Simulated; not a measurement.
The gradient vanishes at this geometry of GeF2(CH3)2 (point group Cs).

```xyz
11

Ge    -0.4394     0.0000    -0.3856
C     -0.8520     0.0000     1.5150
H     -1.9417     0.0000     1.6398
H     -0.4322    -0.8955     1.9906
H     -0.4322     0.8955     1.9906
C      1.3973     0.0000    -1.0393
H      2.1092     0.0000    -0.2043
H      1.5566    -0.8951    -1.6531
H      1.5566     0.8951    -1.6531
F     -1.2612     1.3858    -1.1002
F     -1.2612    -1.3858    -1.1002
```
Charge 0, spin multiplicity 1.

Task: Is this stationary point a minimum or a saddle point for PBE/def2-TZVP, restricted? Give the evidence from the Hessian.

Result: First-order saddle, 91i cm⁻¹. Modes (cm⁻¹): 91i, 96, 154, 173, 186, 228, 234, 563, 621, 659, 659, 749, 751, 807, 817, 1218, 1222, 1404, 1406, 1406, 1410, 2994, 2996, 3085, 3088, 3092, 3093. The lowest imaginary mode moves mainly H8, H9, H7. Stepping along it and relaxing lowers the energy by 0.50 kcal/mol: the bonds are kept, in a shape that is four-coordinate with largest angles of 122° and 107° (that point against this one: another conformation, C–Ge–C–H torsions 60/61/180° against 0/60/120/180°), and the point group is then C2v (minimum).
